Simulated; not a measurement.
The indium ion In4+, 45 electrons, occupied as [Ar] 3d10 4s2 4p4 4d9 5s2 (not the ground configuration).

Calculated with a radial shooting solver on a logarithmic mesh with Libxc functionals: scalar-relativistic Kohn-Sham, Wu-Cohen GGA, spin-unpolarised, spherical densities, finite nucleus; Fermi nuclear charge, rms radius 4.6156 fm.

Energy parts (hartree):
part                        energy
total                  -5870.46771
kinetic                 6118.85463
electron-nucleus      -14089.45774
Hartree                 2256.30301
exchange-correlation    -156.16761

Orbitals (lengths in bohr, moments of r in powers of bohr; <r^-3> diverges for s and p1/2):
orbital  occ.  eigenvalue (hartree)  <r^-3>
1s          2             -1022.421       -
2s          2             -155.2653       -
2p          6             -139.6677    4376
3s          2             -31.49609       -
3p          6             -26.38389   801.9
3d         10             -18.43497   110.2
4s          2              -6.72815       -
4p          4              -5.16180   150.6
4d          9              -2.85124   15.32
5s          2              -1.85146       -
5p          0              -1.45841   24.42
5d          0              -0.92980   2.183
6s          0              -0.82258       -
4f          0              -0.81620  0.6292

The highest occupied level is 5s at -50.381 eV. Summed over all electrons, <r^2> = 27.94 bohr^2, which gives a Langevin (diamagnetic) susceptibility term of -22.1 x 10^-6 cm^3/mol. The density falls to 0.001 e/bohr^3 at r = 3.36 bohr.

Run time: the calculation behind this took 0.13 s (wall time) on one thread (processor not recorded).
